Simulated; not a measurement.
Values are calculated unless marked as measured or tabulated.
All-electron atom: Xe XV in [Kr] 4d4 (the NIST ground configuration). Level of theory: scalar-relativistic Kohn-Sham, SCAN, spin-unpolarised, spherical densities, finite nucleus; meta-GGA in the generalised Kohn-Sham scheme; Fermi nuclear charge, rms radius 4.7859 fm (a radial shooting solver on a logarithmic mesh with Libxc functionals).

Normalised radial functions P(r) = r R(r), r in bohr:

| r | 3d | 4p |
|---|---|---|
| 0.0009274 | 0.0000 | 0.0013 |
| 0.001384 | 0.0000 | 0.0026 |
| 0.002064 | 0.0001 | 0.0052 |
| 0.003079 | 0.0002 | 0.0104 |
| 0.004593 | 0.0006 | 0.0209 |
| 0.006853 | 0.0017 | 0.0415 |
| 0.01014 | 0.0051 | 0.0793 |
| 0.01513 | 0.0150 | 0.1477 |
| 0.02257 | 0.0427 | 0.2575 |
| 0.03367 | 0.1151 | 0.4030 |
| 0.05023 | 0.2858 | 0.5241 |
| 0.07494 | 0.6305 | 0.4715 |
| 0.1118 | 1.1770 | 0.0732 |
| 0.1668 | 1.7519 | -0.5620 |
| 0.2488 | 1.9141 | -0.7596 |
| 0.3712 | 1.3763 | 0.0863 |
| 0.5493 | 0.5763 | 1.2013 |
| 0.8195 | 0.1109 | 1.2248 |
| 1.222 | 0.0070 | 0.4416 |
| 1.824 | 0.0001 | 0.0471 |
| 2.721 | 0.0000 | 0.0009 |
| 4.059 | 0.0000 | 0.0000 |

3d: eigenvalue -963.77 eV, 0 radial nodes, <r> = 0.279 bohr, 90 % of the charge inside 0.437 bohr. 4p: eigenvalue -419.19 eV, 2 radial nodes at r = 0.117, 0.361 bohr, <r> = 0.716 bohr, 90 % of the charge inside 1.03 bohr.

Empty levels of this run are not shown, since the potential may be unsettled where no density lies.

Time and hardware: the calculation behind this took 0.1 s on one thread of Arm Neoverse V2. The host was shared, so the time is rough.
